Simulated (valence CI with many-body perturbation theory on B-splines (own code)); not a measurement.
## Cn³¹⁺: E2, M1 decay

Computed by valence CI with perturbative core correlation (CI+MBPT): three valence electrons over a frozen Dirac-Fock core [Xe] 4f14 5d10, a basis of 8 s, 8 p, 9 d, 9 f, 6 g, 3 h, 2 i functions for each j, with the one-electron correlation potential Σ1, the two-electron term Σ2, the three-electron term Σ3, Breit, model QED; selected CI, second order for the rest (own B-spline code, finite nucleus).

No measured spectrum was set against this ion. As an estimate, large intervals hold to a few tenths of a per cent, small ones and those within an open d or f shell to about a per cent. Core correlation moves these levels by up to 11000 cm⁻¹, and in measured spectra 5 to 20 % of such shifts remained as error; rates that hang on mixing are uncertain with them. The start configuration was taken from a lighter ion of the sequence.

Lines 1 to 50 of 120 in falling wavelength, among levels below 37.115 eV, chosen from the decays that carry over 1 % of a level's rate. Wavelengths and rates use the calculated energies. Electric multipoles are in the length gauge, E1 and E2 with the static RPA response of the core. S is in atomic units (e²a₀⁴ for E2 and M2, e²a₀⁶ for E3), for M1 in squared Bohr magnetons. Weak lines are less certain than strong ones. Lines between different terms over intervals too small for the method are left out, as are lines whose strength nearly cancels. Where a level lies close to another of its J and parity, the split of strength between their lines is uncertain.

Levels are named by their leading jj configuration (3d3/2^4 stands for four electrons in 3d with j = 3/2), which in mixed levels can hold well under half, so a name can repeat and another be missing. Letters in brackets count levels of one name in rising energy.

```
λ vac (nm)                        Upper                       Lower  Type   A (s⁻¹)  S (a.u.)
      1157    (5f5/2^2 5f7/2) J=9/2 [b]  (5f5/2^2 5f7/2) J=11/2 [b]    M1  4.52e+00  2.60e+00
     867.7    (5f5/2^2 5f7/2) J=7/2 [a]   (5f5/2^2 5f7/2) J=9/2 [a]    M1  2.16e+01  4.18e+00
     727.5       (5f5/2^2 5f7/2) J=15/2      (5f5/2^2 5f7/2) J=13/2    M1  2.33e+01  5.32e+00
     568.5              (5f5/2^3) J=5/2             (5f5/2^3) J=3/2    M1  4.32e+00  1.76e-01
     514.0    (5f5/2^2 5f7/2) J=9/2 [b]   (5f5/2^2 5f7/2) J=7/2 [b]    M1  1.03e+02  5.20e+00
     461.5        (5f5/2^2 5f7/2) J=1/2   (5f5/2^2 5f7/2) J=3/2 [a]    M1  6.77e+01  4.93e-01
     457.3    (5f5/2^2 5f7/2) J=3/2 [b]   (5f5/2^2 5f7/2) J=3/2 [a]    M1  8.77e+01  1.24e+00
     446.0    (5f5/2^2 5f7/2) J=3/2 [b]   (5f5/2^2 5f7/2) J=5/2 [a]    M1  2.99e+01  3.94e-01
     420.6   (5f5/2^2 5f7/2) J=11/2 [b]      (5f5/2^2 5f7/2) J=13/2    M1  2.08e+01  6.88e-01
     409.3   (5f5/2 5f7/2^2) J=11/2 [b]   (5f5/2 5f7/2^2) J=9/2 [a]    M1  8.01e+01  2.44e+00
     407.1       (5f5/2^2 5f7/2) J=13/2  (5f5/2^2 5f7/2) J=11/2 [a]    M1  2.46e+02  8.60e+00
     360.2       (5f5/2 5f7/2^2) J=17/2      (5f5/2 5f7/2^2) J=15/2    M1  1.17e+02  3.64e+00
     341.6    (5f5/2 5f7/2^2) J=7/2 [c]   (5f5/2 5f7/2^2) J=9/2 [b]    M1  8.40e+01  9.93e-01
     299.0   (5f5/2^2 5f7/2) J=11/2 [b]   (5f5/2^2 5f7/2) J=9/2 [a]    M1  6.96e+01  8.28e-01
     255.9    (5f5/2 5f7/2^2) J=7/2 [c]   (5f5/2 5f7/2^2) J=7/2 [b]    M1  3.40e+02  1.69e+00
     248.5    (5f5/2 5f7/2^2) J=7/2 [b]   (5f5/2^2 5f7/2) J=9/2 [b]    M1  8.20e+01  3.73e-01
     241.3   (5f5/2 5f7/2^2) J=13/2 [b]  (5f5/2 5f7/2^2) J=13/2 [a]    M1  9.82e+01  7.17e-01
     237.6    (5f5/2^2 5f7/2) J=9/2 [b]   (5f5/2^2 5f7/2) J=9/2 [a]    M1  1.24e+02  6.17e-01
     233.9    (5f5/2^2 5f7/2) J=5/2 [a]             (5f5/2^3) J=5/2    M1  2.97e+02  8.46e-01
     230.9    (5f5/2^2 5f7/2) J=3/2 [a]             (5f5/2^3) J=5/2    M1  1.69e+02  3.09e-01
     226.5              (5f5/2^3) J=5/2             (5f5/2^3) J=9/2    E2  5.84e-01  1.86e-01
     222.1    (5f5/2 5f7/2^2) J=7/2 [c]   (5f5/2 5f7/2^2) J=7/2 [a]    M1  4.80e+02  1.56e+00
     221.3    (5f5/2^2 5f7/2) J=7/2 [a]             (5f5/2^3) J=5/2    M1  1.00e+02  3.23e-01
     220.3    (5f5/2 5f7/2^2) J=7/2 [a]   (5f5/2^2 5f7/2) J=5/2 [b]    M1  1.84e+02  5.83e-01
     217.4   (5f5/2 5f7/2^2) J=11/2 [a]  (5f5/2^2 5f7/2) J=11/2 [b]    M1  2.67e+02  1.22e+00
     206.9   (5f5/2^2 5f7/2) J=11/2 [b]  (5f5/2^2 5f7/2) J=11/2 [a]    M1  5.93e+01  2.34e-01
     199.8    (5f5/2 5f7/2^2) J=9/2 [b]   (5f5/2^2 5f7/2) J=9/2 [b]    M1  1.40e+03  4.15e+00
     197.9    (5f5/2 5f7/2^2) J=3/2 [a]   (5f5/2^2 5f7/2) J=3/2 [b]    M1  1.36e+02  1.56e-01
     196.2   (5f5/2 5f7/2^2) J=13/2 [a]      (5f5/2^2 5f7/2) J=13/2    M1  9.95e+02  3.90e+00
     195.8    (5f5/2 5f7/2^2) J=3/2 [a]   (5f5/2^2 5f7/2) J=5/2 [b]    M1  5.34e+02  5.94e-01
     194.7    (5f5/2 5f7/2^2) J=7/2 [b]   (5f5/2^2 5f7/2) J=5/2 [b]    M1  8.18e+02  1.79e+00
     193.9    (5f5/2 5f7/2^2) J=9/2 [c]   (5f5/2 5f7/2^2) J=7/2 [a]    M1  6.03e+02  1.63e+00
     187.3   (5f5/2 5f7/2 6s) J=7/2 [a]          (5f5/2^2 6s) J=5/2    M1  2.51e+03  4.89e+00
     186.1    (5f5/2 5f7/2^2) J=9/2 [c]   (5f5/2 5f7/2^2) J=9/2 [a]    M1  2.20e+02  5.27e-01
     186.1    (5f5/2 5f7/2^2) J=7/2 [a]   (5f5/2^2 5f7/2) J=7/2 [b]    M1  1.83e+02  3.50e-01
     184.6    (5f5/2 5f7/2^2) J=7/2 [d]   (5f5/2 5f7/2^2) J=7/2 [b]    M1  9.27e+02  1.73e+00
     182.1       (5f5/2 5f7/2^2) J=15/2      (5f5/2^2 5f7/2) J=15/2    M1  2.34e+03  8.39e+00
     177.7    (5f5/2^2 5f7/2) J=7/2 [b]             (5f5/2^3) J=5/2    M1  4.57e+03  7.60e+00
     176.8   (5f5/2 5f7/2^2) J=11/2 [b]   (5f5/2^2 5f7/2) J=9/2 [b]    M1  9.98e+02  2.45e+00
     175.5    (5f5/2^2 5f7/2) J=9/2 [b]  (5f5/2^2 5f7/2) J=11/2 [a]    M1  1.75e+01  3.50e-02
     168.2    (5f5/2 5f7/2^2) J=5/2 [a]   (5f5/2^2 5f7/2) J=3/2 [b]    M1  6.53e+02  6.91e-01
     167.5    (5f5/2 5f7/2^2) J=7/2 [b]   (5f5/2^2 5f7/2) J=7/2 [b]    M1  6.41e+02  8.94e-01
     165.7    (5f5/2^2 5f7/2) J=5/2 [a]             (5f5/2^3) J=3/2    M1  3.69e+03  3.74e+00
     164.2    (5f5/2^2 5f7/2) J=3/2 [a]             (5f5/2^3) J=3/2    M1  3.48e+03  2.29e+00
     160.9              (5f7/2^3) J=9/2   (5f5/2 5f7/2^2) J=9/2 [b]    M1  9.21e+02  1.42e+00
     160.4  (5f5/2 5f7/2 6s) J=11/2 [a]          (5f5/2^2 6s) J=9/2    M1  6.17e+03  1.13e+01
     159.5    (5f5/2 5f7/2^2) J=9/2 [a]   (5f5/2^2 5f7/2) J=7/2 [a]    M1  2.36e+03  3.55e+00
     159.0   (5f5/2^2 5f7/2) J=11/2 [a]             (5f5/2^3) J=9/2    M1  7.54e+03  1.35e+01
     156.2             (5f7/2^3) J=15/2      (5f5/2 5f7/2^2) J=15/2    M1  3.36e+03  7.58e+00
     154.7    (5f5/2^2 5f7/2) J=5/2 [b]             (5f5/2^3) J=5/2    M1  2.62e+03  2.16e+00
```

Run time: the calculation behind this needed 2.4 min (wall time) on one thread of Arm Neoverse V2. The host was shared with other jobs.
